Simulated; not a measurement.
Consider the cleavage of the Si–Si bond: `N=C(O)[SiH2][SiH3]` + `[NH2][Sc]([OH])[O][SiH3]` → `[NH2][Sc]([O][SiH3])[O][SiH3]` + `N=C(O)[SiH3]`.

Gas-phase electronic energies from the program, PBE0-D4/def2-TZVP geometries. CCSD(T)/CBS is the MP2 limit (def2-TZVPP, def2-QZVPP) plus CCSD(T) − MP2 in def2-TZVPP, frozen cores. Functionals use def2-TZVPP. B3LYP here is the variant with VWN-RPA as its local correlation; programs differ in this. For Sc outer-core shells are correlated without core-valence functions, which leaves a few kJ/mol of doubt a bond. Scalar relativity is left out up to krypton. Each species was taken in one conformer, which may not be the lowest.

| level | ΔE (kJ/mol) |
| --- | --- |
| PBE-D4 | -80.9 |
| B3LYP-D4 | -105.8 |

(1) What does CCSD(T)/CBS give? (An estimate is asked.)

Largest T1 diagnostic among the species: 0.015.

Answers

(1) The program gave: -109.0 kJ/mol. The listed levels differ from it by 28.1, 3.2 kJ/mol.

In def2-TZVPP, CCSD(T) changes the Hartree–Fock value by +28.1 kJ/mol (the triples alone add +3.6 kJ/mol) and MP2 changes it by +22.5 kJ/mol. From PBE to PBE0 (25 % exact exchange), in def2-TZVPP and without D4, ΔE moves by −8.5 kJ/mol.

CCSD(T)/CBS has its own doubt, a few kJ/mol and more with outer-core shells, so smaller differences from it don't rank the levels.

Wall-clock times of runs on species here: PBE0-D4/def2-TZVP vibrational analysis (3 runs), 63 s to 2.5 min each. They ran on 2 threads of AMD EPYC 7R13 or Intel Xeon 6975P-C, plus one NVIDIA H100 GPU for 2 of the runs. Shared hosts and GPUs; development build.
